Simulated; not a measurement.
Reactions of `[SiH3][SnH2][Cl]`.

Computed with an electronic-structure code on PBE0-D4/def2-TZVP structures; ΔE is electronic, products minus reactants. CBS: MP2 limit from def2 TZ/QZ plus the TZ coupled-cluster correction, frozen cores. This one scheme is used for every species, atoms too. Functionals use def2-TZVPP. Open shells (•) are unrestricted, without spin–orbit coupling. Spin–orbit coupling would lower the free atoms: a little for Cl, Si; strongly for Sn. Elements past krypton have def2 core potentials. Bonds to Br, Ga, I, Sn are less sure, by a few kJ/mol each and by 10 to 20 or more in all where they break to atoms, as the def2 sets lack core-valence functions. Scalar relativity is left out up to krypton. One conformer a species, not always the lowest.

```tsv
reaction	r2SCAN-D4 (kcal/mol)	CCSD(T)/CBS(def2) (kcal/mol)
`[SiH3][SnH2][Cl]` + H₂ → `[SiH3][SnH3]` + HCl	18.4	18.3
`[SiH3][SnH2][Cl]` + `C[CH2][Ga]([OH])[F]` → `C[CH2][SnH2][SiH3]` + `[OH][Ga]([F])[Cl]`	0.8	1.3
`[SiH3][SnH2][Cl]` + `[OH][AlH2]` → `[AlH2][O][SnH2][SiH3]` + HCl	15.8	14.7
`[SiH3][SnH2][Cl]` + `FCS` → `FC[S][SnH2][Cl]` + SiH₄	-7.9	-8.5
`[SiH3][SnH2][Cl]` → Cl• + 5 H• + Si• + Sn•	492.9	498.3
`[SiH3][SnH2][Cl]` + CH₃NH₂ → `C[NH][SnH2][SiH3]` + HCl	26.3	24.9
`[SiH3][SnH2][Cl]` + `[OH][Al]([OH])[Br]` → `[OH][Al]([Br])[O][SiH3]` + `[Cl][SnH3]`	-17.0	-17.6
`[SiH3][SnH2][Cl]` + HI → `[Cl][SnH2][I]` + SiH₄	-19.3	-20.6
`[SiH3][SnH2][Cl]` + H₂S → `[SiH3][SnH2][SH]` + HCl	8.1	7.6
`[SiH3][SnH2][Cl]` + `[OH][Al]([OH])[SH]` → `[OH][Al]([SH])[O][SiH3]` + `[Cl][SnH3]`	-18.3	-18.4
```

Largest T1 diagnostic: 0.014, for `[AlH2][O][SnH2][SiH3]`.

Wall-clock times of runs on species here (2 to 14 atoms): PBE0-D4/def2-TZVPP single point (23 runs), 0.05 to 7 s each on 2 to 4 threads, plus one NVIDIA H100 GPU for one of the runs; PBE0-D4/def2-TZVP vibrational analysis (19 runs), 0.15 s to 5.4 min each on 2 to 4 threads. They ran on various AMD EPYC and Arm Neoverse processors (where recorded). Some hosts and some GPUs were shared, and the program was a development build.
